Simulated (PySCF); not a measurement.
PySCF calculation with coordinates at the GFN2-xTB level and σ from GIAO-PBE0/pcSseg-1; no solvent model, one conformer, one averaged value for each set of equivalent atoms, non-relativistic.

Scale: TMS for 1H (σref 31.72) and 13C (σref 186.93) (reference shieldings calculated alike). Shifts are as computed. Against solution values, carbons near 30 ppm lie about +3 ppm off and those near 130 ppm about +5 ppm; carbons on Cl a further +6 ppm. Of 1211 compounds with measured shifts, 218 miss one by over three times the rms of a fit or turn the order of signals round; such compounds aren't used in these exercises. Carbons bonded to Cl come out too deshielded. OH and NH positions are gas-phase values without hydrogen bonding to other molecules.

Problem. Order these molecules by the shift of their most deshielded carbon-bound hydrogen, lowest δ first.
A. Cc1pcpcc1F
B. C/C=C(/C)C(=O)F
C. C#CCNN=C(C)C
D. Cc1nn([SiH](C)C)nc1Cl
E. [SiH3][C@H]1C=NNC1

Solution. D (2.47 ppm, hydrogen on a methyl carbon on an aromatic ring), C (4.17 ppm, hydrogen on a propargylic sp3 CH2 bonded to N), E (6.25 ppm, hydrogen on a C=N carbon), B (7.19 ppm, hydrogen on a β carbon of a C=C–C=O unit), A (10.40 ppm, hydrogen on an aromatic CH).

Problem. Order these molecules by the shift of their most shielded carbon, lowest δ first.
A. [SiH3][C@H]1C=NNC1
B. Cc1nn([SiH](C)C)nc1Cl
C. C#CCNN=C(C)C
D. Cc1pcpcc1F

Solution. B (-0.8 ppm, methyl carbon bonded to Si), C (14.7 ppm, methyl carbon), D (23.4 ppm, methyl carbon on an aromatic ring), A (31.4 ppm, sp3 CH bonded to Si).

Problem. How many 13C and 1H signals does each give (equivalence by symmetry and fast rotation, but not about amide C–N or C=N bonds)? `C/C=C(/C)C(=O)F`, `[SiH3][C@H]1C=NNC1`, `Cc1pcpcc1F`, `C#CCNN=C(C)C`, `C=C[C@H](C)C(=O)F`, `Cc1nn([SiH](C)C)nc1Cl`

Solution. C/C=C(/C)C(=O)F: 5 C, 3 H; [SiH3][C@H]1C=NNC1: 3 C, 6 H; Cc1pcpcc1F: 5 C, 3 H; C#CCNN=C(C)C: 6 C, 5 H; C=C[C@H](C)C(=O)F: 5 C, 5 H; Cc1nn([SiH](C)C)nc1Cl: 4 C, 3 H.

Timing: 6 timed runs behind this (PBE0/pcSseg-1 NMR shielding; inputs of 13 to 20 atoms) needed 23 s to 1.9 min of wall time each (median 41 s), on one thread of various Arm Neoverse processors (where recorded). Some hosts were shared with other jobs.
